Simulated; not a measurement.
Reactions of F₃HOZr, SMILES `[OH][Zr]([F])([F])[F]`.

Computed with an electronic-structure code on PBE0-D4/def2-TZVP structures; ΔE is electronic, products minus reactants. CCSD(T)/CBS is the MP2 limit (def2-TZVPP, def2-QZVPP) plus CCSD(T) − MP2 in def2-TZVPP, frozen cores. This one scheme is used for every species. Functionals use def2-TZVPP. def2 core potentials past Kr. For Br, Ge, Se, Zr outer-core shells are correlated without core-valence functions, which leaves a few kJ/mol of doubt a bond. Scalar relativity is left out up to krypton. One conformer a species, not always the lowest.

```csv
reaction,MP2/CBS(def2) (eV),ωB97X-V (eV),ωB97M-V (eV)
`[OH][Zr]([F])([F])[F]` + H₂O → `[OH][Zr]([OH])([F])[F]` + H–F,0.43,0.54,0.52
`[OH][Zr]([F])([F])[F]` + CH₄ → `[CH3][Zr]([OH])([F])[F]` + H–F,2.28,2.44,2.38
`[OH][Zr]([F])([F])[F]` + H₂Se → `[OH][Zr]([F])([F])[SeH]` + H–F,0.67,0.93,0.87
`[OH][Zr]([F])([F])[F]` + H₂S → `[OH][Zr]([F])([F])[SH]` + H–F,0.81,1.01,0.96
`[OH][Zr]([F])([F])[F]` + `CC(C)[NH][AlH][Cl]` → `CC(C)[NH][Zr]([F])([F])[F]` + `[OH][AlH][Cl]`,0.13,0.20,0.19
`[OH][Zr]([F])([F])[F]` + HCl → `[F][Zr]([F])([F])[Cl]` + H₂O,-0.28,-0.22,-0.24
`[OH][Zr]([F])([F])[F]` + NH₃ → `[NH2][Zr]([F])([F])[F]` + H₂O,0.74,0.78,0.76
`[OH][Zr]([F])([F])[F]` + `[SH][Ge][Cl]` → `[OH][Zr]([F])([F])[SH]` + `[F][Ge][Cl]`,0.71,0.69,0.69
`[OH][Zr]([F])([F])[F]` + `[SeH][SiH2]Br` → `[F][Zr]([F])([F])[Br]` + `O[SiH2][SeH]`,-0.22,-0.23,-0.24
`[OH][Zr]([F])([F])[F]` + NH₃ → `[NH2][Zr]([OH])([F])[F]` + H–F,1.15,1.30,1.26
```

Q: Give the CCSD(T)/CBS values in the same order. (Best estimate.)

A: The calculation gave: 0.46, 2.27, 0.73, 0.85, 0.14, -0.26, 0.72, 0.71, -0.25, 1.17 eV.

Largest T1 diagnostic: 0.017, for `[OH][Zr]([F])([F])[SH]`.

Wall-clock times of runs on species here (2 to 16 atoms): PBE0-D4/def2-TZVPP single point (23 runs), 0.15 to 8.5 s each on 2 to 4 threads, plus one NVIDIA H100 GPU for 2 of the runs; PBE0-D4/def2-TZVP vibrational analysis (20 runs), 0.8 s to 2.1 min each on 2 to 4 threads, plus one NVIDIA H100 GPU for one of the runs. They ran on various AMD EPYC, Arm Neoverse and Intel Xeon processors (where recorded). Some hosts and some GPUs were shared, so the times are rough. The program was a development build.
